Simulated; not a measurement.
Molecule: C₄H₁₄Si₂ (charge 0, singlet). 
Coordinates optimised at B3LYP-D3(BJ)/def2-TZVP:
```
Si
C 1 1.8781
H 2 1.0918 1 111.60
H 2 1.0926 3 107.74 1 -121.85
H 2 1.0926 3 107.62 4 -115.86
C 1 1.8782 2 109.74 3 -57.88
H 6 1.0918 1 111.61 2 57.68
H 6 1.0926 7 107.74 1 121.85
H 6 1.0926 7 107.62 8 115.86
C 1 1.8791 2 109.44 3 -177.98
H 10 1.0925 1 111.19 2 -59.84
H 10 1.0925 11 107.71 1 122.05
H 10 1.0927 11 107.73 12 115.96
C 1 1.8859 2 109.64 3 62.61
H 14 1.0953 1 108.42 2 61.95
H 14 1.0953 15 106.37 1 -116.42
Si 14 1.8714 15 108.18 16 -116.01
H 17 1.4835 14 110.75 15 177.54
H 17 1.4836 18 107.92 7 -81.91
H 17 1.4844 18 107.88 19 -116.31
```

Wanted: atomisation energy (electronic, to ground-state atoms), in kcal/mol. Correlated levels leave the core frozen unless marked. Open shells are spin-unrestricted. Spin-orbit coupling is left out. No relativistic terms. The coupled-cluster limit lacks core correlation, which all-electron functionals hold. CBS(X,Y): correlation extrapolated as X^-3; Hartree-Fock from the larger set. The bracket is a focal-point correction in the basis named.

```tsv
level	program	atomisation energy (kcal/mol)
CAM-B3LYP/def2-TZVPD	unnamed code	?
SCS-MP2/STO-3G	unnamed code	1929.0
SCS-MP2/6-31G	unnamed code	1482.8
SCS-MP2/cc-pV(D+d)Z	unnamed code	1633.8
SCS-MP2/cc-pV(T+d)Z	unnamed code	1724.0
RI-MP2/CBS(aug-cc-pV(T+d)Z,aug-cc-pV(Q+d)Z)+[CCSD(T)-MP2]/aug-cc-pV(T+d)Z	unnamed code	1756.0
```

What belongs in the gaps?


- CAM-B3LYP/def2-TZVPD, atomisation energy (kcal/mol): 1748.6
